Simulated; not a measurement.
CH7FOSi2, SMILES `C[SiH2]O[SiH2]F`. Charge 0, multiplicity 1.

```xyz
12

C     0.766   -0.556   -1.688
Si    0.801   -0.850    0.145
O    -0.561   -0.244    0.847
Si   -1.343    1.074    1.353
F    -1.485    2.107    0.144
H    -0.101   -1.039   -2.144
H     0.718    0.513   -1.909
H     1.667   -0.962   -2.156
H     1.987   -0.194    0.759
H     0.836   -2.302    0.456
H    -2.705    0.690    1.776
H    -0.580    1.763    2.418
```

(1) List the harmonic frequencies (cm⁻¹, unscaled) at PBE0-D4/def2-TZVP. (Estimate.)

(2) Is this a minimum?

(3) Give the ideal-gas thermochemistry at 298.15 K and 1 bar (rigid rotor, harmonic oscillator; point group C1, symmetry number 1).

Results:

(1) The calculation gave: 24, 30, 78, 166, 224, 346, 502, 587, 699, 706, 736, 756, 767, 872, 881, 918, 964, 968, 990, 1134, 1280, 1444, 1448, 2208, 2231, 2250, 2269, 3050, 3134, 3141.

(2) Yes, all 30 modes are real.

(3) Zero-point energy 208.2 kJ/mol; H(298) − E = 231.9 kJ/mol; entropy 387.3 J/(mol·K), of which translation 167.5, rotation 115.3, vibration 104.6; G(298) − E = 116.5 kJ/mol. Modes under 100 cm⁻¹ are hindered rotations or soft bends, so the harmonic entropy is rough.

Wall times of runs on this molecule (12 atoms): PBE0-D4/def2-TZVP relaxation, 4 min; PBE0-D4/def2-TZVP vibrational analysis, 4.7 min. They ran on 4 threads of Arm Neoverse N1. The hosts were shared, and the program was a development build.
